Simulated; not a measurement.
Program: an electronic-structure code. Geometries: PBE0-D4/def2-TZVP. ΔE: electronic, gas phase. CCSD(T)/CBS is the MP2 limit (def2-TZVPP, def2-QZVPP) plus CCSD(T) − MP2 in def2-TZVPP, frozen cores. This one scheme is used for every species. Each species was taken in one conformer, which may not be the lowest.

Reaction (substitution at a C–N bond): `N[SiH2]N[CH2][AlH2]` + `BO` → `BO[CH2][AlH2]` + `N[SiH2]N`

```tsv
species	CCSD(T)/CBS(def2) energy (Eh)
`N[SiH2]N[CH2][AlH2]`	-683.99103
`BO`	-101.80414
`BO[CH2][AlH2]`	-383.63629
`N[SiH2]N`	-402.15462
```

Question: Work out ΔE.

Answer: ΔE = (-383.63629) + (-402.15462) − (-683.99103) − (-101.80414) = 0.00426 Eh = +11.2 kJ/mol.

Largest T1 diagnostic among the species: 0.014.

In def2-TZVPP, CCSD(T) changes the Hartree–Fock value by +6.2 kJ/mol (the triples alone add +0.4 kJ/mol) and MP2 changes it by +10.1 kJ/mol. The D4 term adds +4.3 kJ/mol with B3LYP and +2.6 kJ/mol with PBE0; it sums over pairs of atoms, weighted by their polarisabilities, and B3LYP, whose exchange is more repulsive, gets the larger term.

B3LYP here is the variant with VWN-RPA as its local correlation; programs differ in this.

Wall times of runs on species here (5 to 14 atoms): PBE0-D4/def2-TZVPP single point (4 runs), 0.65 to 4 s each on 2 to 4 threads; PBE0-D4/def2-TZVP vibrational analysis (3 runs), 13 s to 2.4 min each on 2 threads. They ran on various AMD EPYC and Intel Xeon processors (where recorded). Some hosts were shared, so the times are rough. The program was a development build.
